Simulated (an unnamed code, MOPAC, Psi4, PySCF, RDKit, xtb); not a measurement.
Complex: H2O (SMILES O) (first 3 atoms) with CHF3 (SMILES FC(F)F); geometry from B3LYP-D3(BJ)/def2-TZVP, rigid monomers moved along the line of their centres of mass till O1···H8 is 1.97 Å.
(charge 0, multiplicity 1):
| atom | x (Å) | y (Å) | z (Å) |
|---|---|---|---|
| O | 0.2083 | -0.0571 | 0.0333 |
| H | 0.3308 | 0.7735 | -0.4386 |
| H | 0.6940 | -0.7178 | -0.4716 |
| F | 0.6137 | 1.1428 | 3.4488 |
| C | 0.2222 | -0.0875 | 3.0712 |
| F | -0.9011 | -0.3912 | 3.7432 |
| F | 1.1775 | -0.9590 | 3.4415 |
| H | 0.0620 | -0.1264 | 1.9947 |

```csv
level,interaction energy (kcal/mol),"minus MP2/CBS(aug-cc-pVDZ, aug-cc-pVTZ) + ΔCCSD(T)/aug-cc-pVDZ",cost
UFF,14.24,17.03,-
GFN-FF,-4.71,-1.92,-
PM3,-2.69,0.10,-
PM7,-3.66,-0.87,-
HF/STO-3G (no counterpoise),-2.85,-0.06,-
HF/3-21G (no counterpoise),-9.11,-6.32,-
PBE-D3(BJ)/def2-TZVPPD,-2.75,0.04,×1
BP86/6-31G* (no counterpoise),-3.18,-0.39,-
r2SCAN/def2-TZVPPD,-2.29,0.50,×2
r2SCAN-D4/def2-TZVPPD,-2.49,0.30,×2
B3LYP/3-21G (no counterpoise),-10.34,-7.55,-
B3LYP/6-311+G** (no counterpoise),-3.60,-0.80,-
B3LYP-D3(BJ)/def2-TZVPPD,-2.88,-0.09,×1
wB97X-V/def2-TZVPPD,-2.77,0.02,×3
wB97M-V/def2-TZVPPD,-2.76,0.03,×3
MP2/6-31G* (no counterpoise),-3.93,-1.14,-
MP2/aug-cc-pVTZ,-2.56,0.23,×1
SCS-MP2/aug-cc-pVTZ,-2.09,0.70,-
"MP2/CBS(aug-cc-pVDZ, aug-cc-pVTZ) + ΔCCSD(T)/aug-cc-pVDZ",-2.79,0.00,×10
SAPT0/jun-cc-pV(D+d)Z,-3.72,-0.93,-
```

 The comparison column counts from a level with limits of its own.

The rows run from -10.34 (B3LYP/3-21G (no counterpoise)) to 14.24 kcal/mol (UFF). The dispersion term adds -0.21 in r2SCAN-D4. The 3 functionals in def2-TZVPPD without D3 or D4 span 0.49, from wB97X-V to r2SCAN.

Counterpoise-corrected where a basis set is named; no monomer relaxation. Rows marked so take none. RDKit's UFF carries no charges.

Frozen-core correlation. CBS: X⁻³ extrapolation of the correlation energy, Hartree–Fock from the larger set. Rows in 3-21G, 6-311+G**, 6-31G*, STO-3G carry no dispersion term and start afresh at each structure (6-31G* with six Cartesian d functions). MP2/6-31G* freezes PySCF's default core. The state that PM3, PM7 reach isn't checked; PM7 holds dispersion and hydrogen-bond terms.

Codes used: unnamed code (Gaussian orbitals); MOPAC for PM3, PM7 (differences of heats of formation); Psi4 for SAPT; PySCF for 3-21G rows, 6-311+G** rows, 6-31G* rows, STO-3G rows, the dispersion terms; RDKit for the force fields; xtb for the GFN methods. Values without a source in brackets are computed.

Costs are rough ratios of core time to PBE/def2-TZVPPD (about 7 s over the structures, on one shared machine); a dash marks a level with no comparable run of its own.

The unnamed code is a first-principles code.
